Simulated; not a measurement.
Compare A (`C=C1[SiH2]C1=C`) with its isomer B (`C1=C[SiH2]C=C1`).

Computed with an electronic-structure code on PBE0-D4/def2-TZVP structures; ΔE is electronic, products minus reactants. CCSD(T)/CBS adds triple-zeta CCSD(T) − MP2 to the extrapolated MP2 energy (def2 sets, frozen cores). DFT in def2-TZVPP. B3LYP here is the variant with VWN-RPA as its local correlation; programs differ in this.

A:

```xyz
11

C    -1.185   -0.063   -1.524
C    -0.189    0.187   -0.680
Si    1.396    0.946   -0.156
C     0.208   -0.175    0.678
C    -0.251   -0.910    1.684
H    -1.206    0.370   -2.518
H    -2.016   -0.710   -1.253
H     1.456    2.381    0.210
H     2.683    0.425   -0.673
H     0.291   -0.991    2.620
H    -1.187   -1.461    1.611
```

B:

```xyz
11

C    -0.034    1.151    0.682
C     0.926    0.253    0.951
Si    0.637   -1.191   -0.190
C    -0.852   -0.391   -0.973
C    -1.008    0.798   -0.371
H    -0.124    2.105    1.195
H     1.684    0.421    1.704
H     0.334   -2.465    0.517
H     1.755   -1.441   -1.140
H    -1.515   -0.737   -1.755
H    -1.802    1.497   -0.620
```

Task: Which is lower in electronic energy at CCSD(T)/CBS, and by how much? (Estimate.)

Result: the program gave: B, by 46.6 kcal/mol.

Task: Give E(B) − E(A) in kcal/mol with r2SCAN-D4, CCSD(T)/def2-TZVPP, MP2/def2-TZVPP, B2PLYP, PBE0-D4, PBE-D4, B3LYP. (Estimate.)

Result: The calculation gave: r2SCAN-D4 -42.7, CCSD(T)/def2-TZVPP -46.3, MP2/def2-TZVPP -47.0, B2PLYP -44.1, PBE0-D4 -44.4, PBE-D4 -40.6, B3LYP -41.7. None reverses the order clearly.

Largest T1 diagnostic: 0.013.

From PBE to PBE0 (25 % exact exchange), in def2-TZVPP and without D4, E(B) − E(A) moves by −3.9 kcal/mol. In def2-TZVPP, CCSD(T) changes the Hartree–Fock value by +2.9 kcal/mol (the triples alone add +0.9 kcal/mol) and MP2 changes it by +2.1 kcal/mol.

Wall-clock times of runs on species here (11 atoms): PBE-D4/def2-TZVPP single point (2 runs), 2 to 2.9 s each; PBE0-D4/def2-TZVPP single point (2 runs), 2.1 to 3.8 s each; r2SCAN-D4/def2-TZVPP single point (2 runs), 3.2 to 6 s each; PBE0-D4/def2-TZVP relaxation (2 runs), 16 to 33 s each; CCSD(T)/def2-TZVPP single point (2 runs), 55 s to 1.7 min each; PBE0-D4/def2-TZVP vibrational analysis, 1.9 min. They ran on 4 threads of AMD EPYC 7R43 or Intel Xeon at 2.6 GHz. The hosts were shared with other jobs. The program was a development build.
